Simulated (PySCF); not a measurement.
BrSi, charge +1, singlet, at a GFN2-xTB geometry (a state made from the parent by changing its charge).

The PySCF input:
```python
from pyscf import gto, scf, dft

mol = gto.Mole()
mol.atom = '''
    Si   -0.000000   -0.000000   -1.529068
    Br    0.000000    0.000000    0.611627
'''
mol.basis = '6-311g**'
mol.charge = 1
mol.spin = 0
mol.verbose = 3
mol.build()

mf = dft.RKS(mol)
mf.xc = 'pbe0'
mf = mf.density_fit(auxbasis='def2-universal-jkfit')
mf.kernel()
```

**Question.** What is the computed HOMO energy (DF-PBE0/6-311G** in PySCF)?

**Answer.** -15.65 eV

**Question.** Predict the total energy from DF-PBE0/6-311G**.

**Answer.** -2862.8885 Eh

**Question.** What Mulliken (on the basis functions themselves) charges in atom order does DF-PBE0/6-311G** give?

**Answer.** Si1 0.90, Br2 0.10

**Question.** What is the computed HOMO-LUMO gap (DF-PBE0/6-311G**)?

**Answer.** 6.05 eV

**Question.** Predict the number of basis functions from DF-PBE0/6-311G**.

**Answer.** 70
